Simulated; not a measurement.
# Which isomer of Cl2H4SiSn gives these data?

These gas-phase data were calculated for one isomer of Cl2H4SiSn at r2SCAN-D4/def2-SVP (harmonic, unscaled wavenumbers; equilibrium rotational constants with average atomic masses):

```
rotational constants            : 1.633, 1.56, 0.9605 GHz
all wavenumbers above 1500 cm⁻¹ : 2258, 2247, 2227, 1923
```

Candidates:

(1) `[SiH3][SnH]([Cl])[Cl]`, a singlet
(2) `Cl[SiH](Cl)[SnH3]`, a singlet
(3) `Cl[SiH2][SnH2][Cl]`, a singlet

Task: Which structure fits?

Result: Candidate (1). 3 modes lie between 2000 and 2380 cm⁻¹, one for each Si–H bond, while (2) has 1, (3) has 2.

The same quantities for all candidates:

|  | rotational constants (GHz) | wavenumbers above 1500 cm⁻¹ | E above the lowest, r2SCAN-D4/def2-SVP (kcal/mol) |
| --- | --- | --- | --- |
| (1) | 1.633, 1.56, 0.9605 | 2258, 2247, 2227, 1923 | 0.0 |
| (2) | 2.216, 0.8723, 0.6608 | 2235, 1939, 1933, 1919 | 3.1 |
| (3) | 4.422, 0.7447, 0.6488 | 2247, 2231, 1933, 1918 | 3.9 |

Harmonic stretches to hydrogen usually lie a few per cent above observed fundamentals. Each candidate is one conformer. Atoms past krypton carry core potentials. Programs: an electronic-structure code.

Cost: 6 timed runs behind this (inputs of 8 atoms) took 52 s to 5.9 min of wall time each (median 3.5 min), on one thread of AMD EPYC (Zen 3). Launch command: `dft run input.yaml --threads 1 --pin off --max-ram 2610MiB --events-out events.jsonl --progress --plain --runs-dir runs`. The hosts were shared, and the program was a development build.
